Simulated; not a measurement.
Results of a calculation; reference values are marked as such.
Db III, configuration [Rn] 5f14 6d2 7s1. Code: a radial shooting solver on a logarithmic mesh with Libxc functionals. Model: Dirac Kohn-Sham, PBEsol, spin-unpolarised, spherical densities, point nucleus; open shells fill j = l - 1/2 first.

Spin-orbit splittings of the eigenvalues, e(l+1/2) - e(l-1/2), with zeta = 2 splitting/(2l+1) and mean radii in bohr:

| shell | occ. | splitting (eV) | zeta (eV) | <r> j=l-1/2 | <r> j=l+1/2 |
|---|---|---|---|---|---|
| 2p | 6 | 7590 | 5060 | 0.03590 | 0.04810 |
| 3p | 6 | 1809 | 1206 | 0.1111 | 0.1329 |
| 3d | 10 | 331.7 | 132.7 | 0.1136 | 0.1198 |
| 4p | 6 | 501.7 | 334.5 | 0.2531 | 0.2938 |
| 4d | 10 | 85.85 | 34.34 | 0.2862 | 0.2975 |
| 4f | 14 | 24.52 | 7.005 | 0.2782 | 0.2835 |
| 5p | 6 | 135.9 | 90.61 | 0.5281 | 0.6120 |
| 5d | 10 | 19.72 | 7.887 | 0.6599 | 0.6874 |
| 5f | 14 | 3.336 | 0.9531 | 0.8877 | 0.9140 |
| 6p | 6 | 22.91 | 15.27 | 1.218 | 1.479 |
| 6d | 2 | 1.483 | 0.5934 | 2.100 | 2.229 |

The calculation behind this took 5.4 s (wall time) on one thread (processor not recorded).
